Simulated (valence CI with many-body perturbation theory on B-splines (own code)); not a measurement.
The numbers below are computed, except where a source is named.
**Fm67+: what the settings do**

Level of theory: valence CI with perturbative core correlation (CI+MBPT): five valence electrons over a frozen Dirac-Fock core [Ar] 3d10, radial functions for each j: 6 s, 6 p, 5 d, 3 f, 1 g, with the one-electron correlation potential Σ1, the two-electron term Σ2, the three-electron term Σ3, Breit, model QED; selected CI, second order for the rest, scaled by the run's own slope (own B-spline code, finite nucleus).

No measured spectrum was set against this ion. As an estimate, large intervals hold to a few tenths of a per cent, small ones and those within an open d or f shell to about a per cent. Among the levels kept, up to 410 cm⁻¹ of a level comes from second order outside the variational space, and about a tenth of that is noise between levels of different J, which matters for small intervals.

The reference run has the lowest level (4s^2 4p1/2^2 4p3/2) J=3/2 and an ionisation energy of 4840.60 eV. Its largest variational space holds 10000 state functions.

Levels are named by their leading jj configuration (3d3/2^4 stands for four electrons in 3d with j = 3/2), which in mixed levels can hold well under half, so a name can repeat and another be missing. Letters in brackets count levels of one name in rising energy.

Changed runs:
A. screening of Σ1 on → off
B. selection threshold (hartree) 2e-08 → 1e-06; core polarisation of operators on → off
C. orbitals per symmetry with explicit Σ2 and valence Breit (the others get mean screening factors) 5 → 3; screening of Σ1 on → off
D. start configuration 4s2 4p3 → 4s2 5p3 (bad on purpose)

Excitation energies of the reference run in cm⁻¹, and shifts in cm⁻¹:

```tsv
Level	Reference	A	B	C
(4s^2 4p1/2^2 4d3/2) J=3/2	2023280	-98	-0.1	-113
(4s^2 4p1/2^2 4d5/2) J=5/2	2897700	-14	+0.2	+5.6
(4s^2 4p1/2 4p3/2^2) J=3/2	3886050	+222	-0.4	+267
(4s^2 4p1/2 4p3/2^2) J=5/2	3949330	+221	-0.9	+255
(4s^2 4p1/2 4p3/2^2) J=1/2	4036130	+222	+0.4	+287
(4s^2 4p1/2^2 4f5/2) J=5/2	5093100	+122	-0.9	+101
(4s 4p1/2^2 4p3/2^2) J=5/2	5296470	+169	+0.3	+182
(4s^2 4p1/2^2 4f7/2) J=7/2	5364590	+173	-0.8	+160
(4s 4p1/2^2 4p3/2^2) J=1/2	5487360	+168	-0.6	+219
(4s 4p1/2^2 4p3/2^2) J=3/2	5501980	+166	+0.1	+203
(4s^2 4p1/2 4p3/2 4d3/2) J=5/2 [a]	5893800	+124	+0.4	+136
(4s^2 4p1/2 4p3/2 4d3/2) J=3/2 [a]	5905840	+125	0	+148
Ionisation energy (eV)	4840.60	+0.06	+0.00013	+0.08
```

Run D: It gave no result: the start configuration must fill the lowest shells above the core. The program said: "5p is not the lowest shell of its kind above the core".

Time and hardware: 4 of the runs behind this needed 22 to 26 s of wall time each, on one thread of Intel Xeon 6975P-C (Granite Rapids). The hosts were shared with other jobs, which can slow a run.
